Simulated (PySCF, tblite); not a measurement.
Compound: C₇H₄ClNO.
Numbering: `[Cl:1][c:2]1[cH:3][cH:4][cH:5][c:6]2[cH:7][n:8][o:9][c:10]12` (hydrogens: H11 on C3; H12 on C4; H13 on C5; H14 on C7)

Computed with GFN2-xTB (tblite), gas phase: Langevin dynamics at 300 K from the optimised GFN2-xTB geometry, time step 0.5 fs, friction 0.01 fs⁻¹, 2000 steps. Over the second half of the run the saved frames average 283 K.

Frame at 250 fs, instantaneous temperature 234 K:
```
atom  x, y, z in Å
Cl1    -1.073    2.670   -0.746
C2     -0.860    1.081   -0.248
C3     -1.898    0.155   -0.042
C4     -1.618   -1.198    0.396
C5     -0.346   -1.685    0.430
C6      0.703   -0.758    0.237
C7      2.112   -0.766    0.396
N8      2.669    0.386    0.262
O9      1.601    1.295   -0.050
C10     0.474    0.608   -0.052
H11    -2.930    0.458   -0.105
H12    -2.444   -1.867    0.624
H13    -0.085   -2.736    0.552
H14     2.699   -1.709    0.616
```

Frame at 425 fs, instantaneous temperature 233 K:
```
atom  x, y, z in Å
Cl1    -1.144    2.340   -1.188
C2     -0.713    0.831   -0.425
C3     -1.674   -0.131   -0.272
C4     -1.321   -1.386    0.307
C5     -0.120   -1.681    0.838
C6      0.869   -0.659    0.747
C7      2.235   -0.474    1.148
N8      2.682    0.619    0.617
O9      1.681    1.274   -0.041
C10     0.593    0.510    0.015
H11    -2.705    0.109   -0.651
H12    -2.105   -2.105    0.287
H13    -0.079   -2.608    1.340
H14     2.799   -1.101    1.766
```

Frame at 625 fs, instantaneous temperature 291 K:
```
atom  x, y, z in Å
Cl1    -1.045    2.245   -1.228
C2     -0.684    0.805   -0.292
C3     -1.637   -0.139   -0.020
C4     -1.235   -1.264    0.720
C5     -0.044   -1.468    1.317
C6      0.896   -0.456    1.069
C7      2.218   -0.285    1.382
N8      2.797    0.697    0.852
O9      1.829    1.294   -0.001
C10     0.643    0.584    0.144
H11    -2.644    0.016   -0.372
H12    -2.035   -2.014    0.994
H13     0.184   -2.342    1.908
H14     2.800   -0.858    2.115
```

Frame at 800 fs, instantaneous temperature 363 K:
```
atom  x, y, z in Å
Cl1    -0.999    1.991   -1.408
C2     -0.550    0.795   -0.218
C3     -1.487   -0.186    0.163
C4     -1.158   -1.113    1.130
C5      0.089   -1.302    1.684
C6      1.050   -0.447    1.217
C7      2.404   -0.169    1.520
N8      2.875    0.795    0.870
O9      1.865    1.316    0.170
C10     0.738    0.642    0.344
H11    -2.507   -0.205   -0.154
H12    -1.871   -1.745    1.643
H13     0.223   -2.144    2.351
H14     3.050   -0.684    2.202
```

Frame at 1000 fs, instantaneous temperature 286 K:
```
atom  x, y, z in Å
Cl1    -0.915    2.195   -0.964
C2     -0.619    0.826    0.024
C3     -1.545   -0.257    0.160
C4     -1.263   -1.331    0.936
C5     -0.018   -1.453    1.558
C6      0.928   -0.424    1.395
C7      2.354   -0.284    1.545
N8      2.768    0.888    1.086
O9      1.693    1.524    0.551
C10     0.666    0.667    0.577
H11    -2.527   -0.208   -0.251
H12    -1.935   -2.209    1.149
H13     0.231   -2.255    2.219
H14     3.069   -0.848    2.110
```

Question: What do single points at PBE0/pcSseg-1 (PySCF, gas phase) give on these frames?

Answer: 
| t (fs) | GFN2-xTB E above start (eV) | DFT E above lowest frame (eV) | HOMO (eV) | LUMO (eV) | dipole (D) |
| --- | --- | --- | --- | --- | --- |
| 250 | 0.37 | 0.00 | -7.24 | -1.73 | 3.99 |
| 425 | 0.33 | 0.05 | -7.39 | -1.62 | 3.98 |
| 625 | 0.52 | 0.20 | -7.46 | -1.78 | 4.26 |
| 800 | 0.47 | 0.21 | -7.27 | -1.66 | 3.90 |
| 1000 | 0.50 | 0.19 | -7.13 | -1.86 | 3.97 |

The two levels order the frames alike by energy but for pairs within 0.08 eV at one level; measured from each level's lowest frame they differ by 0.07 eV at most. The HOMO–LUMO gap runs from 5.27 to 5.77 eV. These are instantaneous structures, not minima.

Question: And the isotropic GIAO shieldings (ppm) from the same runs?

Answer: 
| atom | 250 fs | 425 fs | 625 fs | 800 fs | 1000 fs | mean | range |
| --- | --- | --- | --- | --- | --- | --- | --- |
| Cl1 | 767.3 | 723.3 | 718.9 | 726.6 | 746.3 | 736.5 | 48.4 |
| C2 | 56.0 | 52.8 | 53.4 | 55.3 | 54.1 | 54.3 | 3.2 |
| C3 | 45.4 | 45.3 | 54.8 | 52.5 | 54.8 | 50.6 | 9.5 |
| C4 | 54.2 | 56.7 | 57.3 | 54.6 | 55.9 | 55.7 | 3.1 |
| C5 | 61.0 | 65.7 | 62.5 | 59.2 | 57.9 | 61.3 | 7.8 |
| C6 | 54.9 | 55.2 | 57.3 | 56.2 | 57.6 | 56.2 | 2.7 |
| C7 | 34.1 | 37.4 | 43.2 | 45.4 | 28.7 | 37.8 | 16.7 |
| N8 | -169.6 | -167.3 | -160.5 | -122.7 | -170.1 | -158.0 | 47.4 |
| O9 | -47.6 | -26.4 | -70.1 | -5.9 | -18.5 | -33.7 | 64.2 |
| C10 | 16.8 | 20.3 | 10.9 | 22.3 | 18.0 | 17.7 | 11.4 |
| H11 | 23.7 | 23.1 | 23.7 | 23.8 | 24.1 | 23.7 | 1.0 |
| H12 | 23.9 | 24.6 | 23.8 | 24.0 | 23.1 | 23.9 | 1.5 |
| H13 | 23.6 | 24.1 | 23.7 | 23.5 | 24.0 | 23.8 | 0.6 |
| H14 | 22.2 | 23.1 | 23.2 | 23.6 | 22.9 | 23.0 | 1.4 |

What follows is the cost of the whole dynamics run. Hardware: an Arm Neoverse V1 with one thread, shared host with 32 logical CPUs at a one-minute load of 7.9. Cost: 15 s, 0.18 GiB resident at most.
